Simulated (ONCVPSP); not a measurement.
**Pseudopotential generation for Sn (Z = 50): ONCV, PBE, scalar-relativistic.**

```
Element                 : tin
Generator               : ONCVPSP 4.0.1
Type                    : optimised norm-conserving Vanderbilt (ONCV)
Functional              : PBE
Relativity              : scalar-relativistic
Frozen core             : [Kr]
Valence charge          : 14
Reference configuration : 4d10 5s2 5p2
Partial waves           : 5s: rc 2.05 bohr, ncon 4, nbas 7, qcut 3.8 1/bohr, 2 projectors, debl 1 Ha; 5p: rc 2.60 bohr, ncon 4, nbas 9, qcut 3.5 1/bohr, 2 projectors, debl 0.5 Ha; 4d: rc 1.15 bohr, ncon 4, nbas 9, qcut 7.8 1/bohr, 2 projectors, debl 1.6 Ha
Local potential         : polynomial inside 0.80 bohr (lpopt 3, dvloc0 0 Ha)
Core correction         : Teter function, fcfact 4, rcfact 1.4
```

All-electron outer shells of the reference configuration (PBE, scalar-relativistic, ld1.x):

```csv
shell,level (eV),outermost node (bohr),outermost maximum (bohr)
4s,-133.93,0.40,0.74
4p,-89.70,0.41,0.79
4d,-25.84,0.39,0.88
5s,-10.55,0.98,2.01
5p,-3.69,1.09,2.55
```

(1) Does this generation succeed?

Results:

(1) No. ONCVPSP 4.0.1 stopped with "ERROR pspot: first pseudo wave function has node, program will stop": the optimised pseudo-wave of the first projector has a node, so the radial equation cannot be inverted for a potential. It happened in the s channel.

The ONCVPSP run behind this lasted 0.47 s of wall time on one thread (processor not recorded).
